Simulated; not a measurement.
Program: an electronic-structure code. Geometries: PBE0-D4/def2-TZVP. ΔE: electronic, gas phase. CCSD(T)/CBS is the MP2 limit (def2-TZVPP, def2-QZVPP) plus CCSD(T) − MP2 in def2-TZVPP, frozen cores. This one scheme is used for every species. Functionals use def2-TZVPP. B3LYP here is the variant with VWN-RPA as its local correlation; programs differ in this. For Ga outer-core shells are correlated without core-valence functions, which leaves a few kJ/mol of doubt a bond. Scalar relativity is left out up to krypton. One conformer a species, not always the lowest. Close contacts that the SMILES don't draw, and that count in the energies: Ga···O 2.21 Å in `OB[NH][GaH2]`.

Consider the ligand exchange at a B–S bond: `C=CSBO` + `[NH2][GaH2]` → `OB[NH][GaH2]` + `C=CS`.

| level | ΔE (kcal/mol) | difference from CCSD(T)/CBS |
| --- | --- | --- |
| PBE-D4 | -4.7 | 2.5 |
| r2SCAN-D4 | -7.1 | 0.1 |
| PBE0-D4 | -6.6 | 0.6 |
| B3LYP-D4 | -6.3 | 0.9 |
| ωB97X-V | -7.7 | -0.5 |
| ωB97M-V | -8.4 | -1.2 |
| B2PLYP | -7.0 | 0.2 |
| PBE | -4.7 | 2.5 |
| r2SCAN | -7.1 | 0.1 |
| PBE0 | -6.6 | 0.6 |
| B3LYP | -6.4 | 0.8 |
| HF/def2-TZVPP | -10.0 | -2.8 |
| MP2/def2-TZVPP | -7.9 | -0.7 |
| SCS-MP2/def2-TZVPP | -8.6 | -1.4 |
| CCSD/def2-TZVPP | -9.1 | -1.9 |
| CCSD(T)/def2-TZVPP | -8.6 | -1.4 |
| HF/def2-QZVPP | -9.8 | -2.6 |
| MP2/def2-QZVPP | -7.1 | 0.1 |
| SCS-MP2/def2-QZVPP | -7.8 | -0.6 |
| HF/CBS(def2) | -9.8 | -2.6 |
| MP2/CBS(def2) | -6.6 | 0.6 |
| CCSD/CBS(def2) | -7.8 | -0.6 |
| CCSD(T)/CBS | -7.2 | 0 |

Largest T1 diagnostic among the species: 0.014.

From PBE to PBE0 (25 % exact exchange), in def2-TZVPP and without D4, ΔE moves by −1.9 kcal/mol. In def2-TZVPP, CCSD(T) changes the Hartree–Fock value by +1.4 kcal/mol (the triples alone add +0.6 kcal/mol) and MP2 changes it by +2.0 kcal/mol.

CCSD(T)/CBS has its own doubt, a few kJ/mol and more with outer-core shells, so smaller differences from it don't rank the levels.

Wall-clock times of runs on species here (6 to 10 atoms): PBE-D4/def2-TZVPP single point (4 runs), 0.4 to 3.4 s each on 2 to 4 threads; r2SCAN-D4/def2-TZVPP single point (4 runs), 0.7 to 7 s each on 2 to 4 threads; PBE0-D4/def2-TZVP relaxation (4 runs), 2.3 to 38 s each on 2 to 4 threads; CCSD(T)/def2-QZVPP single point (2 runs), 34 s to 5.6 min each on 4 threads. They ran on various AMD EPYC, Arm Neoverse and Intel Xeon processors. The hosts were shared, and the program was a development build.
